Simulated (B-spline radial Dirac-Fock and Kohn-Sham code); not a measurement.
**Db⁵⁺ 3d5/2: cross section and angular parameters**

System: dubnium as Db⁵⁺, configuration [Rn] 5f14 (predicted ground configuration); threshold 5209.4 eV (orbital energy of the model). Calculated with a radial atomic solver, using Dirac-Hartree-Slater photoionisation with a Latter tail; cross sections with all multipoles, angular parameters from the dipole term and its interference with E2.

```tsv
hν (eV)	σ (kb)	β	γ	δ
5414.7	160	0.482	-0.236	-0.079
6350	?	?	?	?
7890	54.6	1.178	-0.072	0.059
8320	46.7	1.205	0.035	0.072
9251.7	33.9	1.241	0.260	0.095
12000	15.1	1.261	0.840	0.145
15000	7.34	1.231	1.332	0.190
```

Task: Give the values at 6350 eV.

Result: σ = 102 kb, β = 0.954, γ = -0.405, δ = -0.016.
